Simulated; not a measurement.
Results of the Gaussian-basis code of the program.

CH₆FNSi, SMILES `CN[SiH2]F` at its PBE0-D4/def2-TZVP geometry, where that method's forces vanish. The species carries charge 0 and has multiplicity 1.

```
atom    x (Å)    y (Å)    z (Å)
  C1  -0.0408   0.2227  -1.3900
  N2  -0.5555  -0.2584  -0.1244
 Si3   0.1888  -0.0515   1.3821
  F4   1.4488  -1.0114   1.6476
  H5   0.6641   1.0376  -1.2095
  H6  -0.8437   0.6206  -2.0171
  H7   0.4883  -0.5509  -1.9576
  H8  -1.2762  -0.9566  -0.2152
  H9  -0.8045  -0.3768   2.4301
 H10   0.7307   1.3248   1.4540
```

(1) For each bond, give half the difference of the two atoms' forces along it (eV/Å; positive pushes the atoms apart) under PBE-D4, r2SCAN-D4, B3LYP-D4, ωB97M-V in def2-TZVPP. (Best estimate.)

Answers

(1) The calculation gave: 
```
   bond  length (Å)  PBE-D4  r2SCAN-D4  B3LYP-D4  ωB97M-V
  C1–N2       1.448    0.04       0.22      0.26     0.29
  C1–H5       1.093    0.10      -0.05     -0.08    -0.09
  C1–H6       1.094    0.09      -0.05     -0.09    -0.11
  C1–H7       1.096    0.10      -0.05     -0.08    -0.12
 N2–Si3       1.693    0.03      -0.04      0.02     0.01
  N2–H8       1.007    0.19      -0.01     -0.06    -0.10
 Si3–F4       1.606    0.48       0.04      0.20     0.16
 Si3–H9       1.480   -0.02      -0.04     -0.14    -0.17
Si3–H10       1.481    0.01      -0.03     -0.11    -0.16
```

B3LYP here is the variant with VWN-RPA as its local correlation; programs differ in this.

Wall times of runs on this molecule (10 atoms): PBE-D4/def2-TZVPP single point, 2.2 s; PBE0-D4/def2-TZVPP single point, 2.4 s; B3LYP-D4/def2-TZVPP single point, 3.6 s; r2SCAN-D4/def2-TZVPP single point, 4.1 s; wB97M-V/def2-TZVPP single point, 8.5 s; PBE0-D4/def2-TZVP relaxation, 40 s. They ran on 2 threads of AMD EPYC 7R13. The hosts were shared, so the times are rough. The program was a development build.
